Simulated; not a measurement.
Species: Hf+. Configuration: [Xe] 4f14 5d1 6s2 (the NIST ground configuration). Calculated with a radial shooting solver on a logarithmic mesh with Libxc functionals: non-relativistic Kohn-Sham, PBEsol, spin-polarised, spherical densities, point nucleus; open shells are filled with parallel spins first (spin-orbit coupling, left out, can overturn this in heavy ions); relativity is left out, which matters for an element this heavy.

Unscreened Slater integrals over Kohn-Sham orbitals (eV). They are taken over the spin-up orbitals.

integral     value
F0(6s,6s)   7.3930
F0(6s,5d)   8.6236
G2(6s,5d)   2.1799
F0(6s,4f)   9.7097
G3(6s,4f)  0.27851
F0(6s,5p)   9.1846
G1(6s,5p)  0.65335
F0(5d,5d)   11.954
F2(5d,5d)   6.0931
F4(5d,5d)   3.9730
F0(5d,4f)   15.654
F2(5d,4f)   3.3985
F4(5d,4f)   1.5736
G1(5d,4f)   1.3722
G3(5d,4f)   1.1519
G5(5d,4f)  0.88607
F0(5d,5p)   14.013
F2(5d,5p)   6.6936
G1(5d,5p)   7.9527
G3(5d,5p)   4.8685
F0(4f,4f)   38.759
F2(4f,4f)   18.512
F4(4f,4f)   11.633
F6(4f,4f)   8.3748
F0(4f,5p)   21.826
F2(4f,5p)   6.7244
G2(4f,5p)   2.9789
G4(4f,5p)   2.3847
F0(5p,5p)   17.758
F2(5p,5p)   9.5709

Derived for the open shells (J is the average intra-shell exchange parameter used in DFT+U). 5d: Racah B = F2/49 - 5 F4/441 = 0.07930 eV, C = 35 F4/441 = 0.3153 eV, C/B = 3.98, F4/F2 = 0.652, J = (F2 + F4)/14 = 0.7190 eV.

Cost: the calculation behind this took 0.36 s of wall time on one thread (processor not recorded).
